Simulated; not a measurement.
Consider the substitution at a C–Si bond: `FC[SiH2][SiH2]F` + `C[SiH2]N` → `C[SiH2]NCF` + `F[SiH2][SiH3]`.

Calculated with an electronic-structure code (gas phase, PBE0-D4/def2-TZVP geometries, no zero-point term in ΔE). CCSD(T)/CBS adds triple-zeta CCSD(T) − MP2 to the extrapolated MP2 energy (def2 sets, frozen cores). DFT in def2-TZVPP. B3LYP here is the variant with VWN-RPA as its local correlation; programs differ in this. One conformer a species, not always the lowest.

`FC[SiH2][SiH2]F`:

Z-matrix (Å, degrees):
```
C
Si 1 1.901
F 1 1.391 2 109.9
H 1 1.095 2 111.5 3 -119.9
H 1 1.095 2 111.0 3 119.7
Si 2 2.344 1 110.1 3 -54.8
H 2 1.489 1 109.9 3 65.7
H 2 1.490 1 107.8 3 -175.7
F 6 1.608 2 108.5 1 -56.4
H 6 1.487 2 111.5 1 -174.9
H 6 1.485 2 112.0 1 62.6
```

`C[SiH2]N`:

Cartesian coordinates in Å:
```
C -0.037 1.396 0.077
Si -0.069 -0.414 0.551
N 0.129 -1.543 -0.732
H -0.171 2.027 0.961
H -0.836 1.634 -0.630
H 0.916 1.666 -0.388
H -1.381 -0.708 1.189
H 1.032 -0.664 1.522
H -0.614 -1.711 -1.389
H 1.030 -1.683 -1.160
```

`C[SiH2]NCF`:

Z-matrix (Å, degrees):
```
C
Si 1 1.863
H 1 1.093 2 109.5
H 1 1.092 2 111.5 3 118.7
H 1 1.092 2 111.5 3 -119.7
N 2 1.740 1 109.3 3 174.8
H 2 1.491 1 109.0 3 -60.6
H 2 1.488 1 111.9 3 58.1
C 6 1.402 2 124.1 1 43.8
H 6 1.009 2 117.1 1 -164.1
F 9 1.404 6 113.0 2 74.2
H 9 1.093 6 111.3 2 -166.9
H 9 1.093 6 110.6 2 -44.3
```

`F[SiH2][SiH3]`:

Cartesian coordinates in Å:
```
F 1.783 0.210 -1.385
Si 1.151 0.090 0.087
Si -1.179 -0.093 -0.061
H 1.746 -1.107 0.738
H 1.550 1.301 0.850
H -1.761 1.110 -0.714
H -1.726 -0.206 1.319
H -1.564 -1.303 -0.834
```

**Question.** Is it downhill or uphill in electronic energy at CCSD(T)/CBS, and by how much? (Estimate.)

**Answer.** Computed: Uphill: ΔE = +7.5 kJ/mol.

**Question.** What do these levels give: PBE-D4, r2SCAN-D4, r2SCAN, B3LYP, HF/def2-TZVPP, SCS-MP2/def2-TZVPP, CCSD/def2-TZVPP, CCSD(T)/def2-TZVPP, HF/def2-QZVPP, MP2/def2-QZVPP, SCS-MP2/def2-QZVPP, HF/CBS(def2)? (An estimate is asked.)

**Answer.** The program gave: PBE-D4 4.7, r2SCAN-D4 4.8, r2SCAN 5.0, B3LYP 5.8, HF/def2-TZVPP 1.4, SCS-MP2/def2-TZVPP 3.3, CCSD/def2-TZVPP 3.4, CCSD(T)/def2-TZVPP 2.8, HF/def2-QZVPP 1.9, MP2/def2-QZVPP 7.0, SCS-MP2/def2-QZVPP 6.1, HF/CBS(def2) 1.9 kJ/mol.

Largest T1 diagnostic among the species: 0.012.

Wall-clock times of runs on species here (8 to 13 atoms): PBE-D4/def2-TZVPP single point (4 runs), 1.4 to 4.4 s each; PBE0-D4/def2-TZVPP single point (4 runs), 1.9 to 5.5 s each; r2SCAN-D4/def2-TZVPP single point (4 runs), 2.5 to 8.5 s each; PBE0-D4/def2-TZVP relaxation (4 runs), 8.5 to 61 s each; PBE0-D4/def2-TZVP vibrational analysis (3 runs), 40 s to 3.8 min each; CCSD(T)/def2-TZVPP single point (4 runs), 13 s to 4.9 min each. They ran on 2 to 4 threads of Arm Neoverse N1 or Arm Neoverse V1 (where recorded). Some hosts were shared, so the times are rough. The program was a development build.
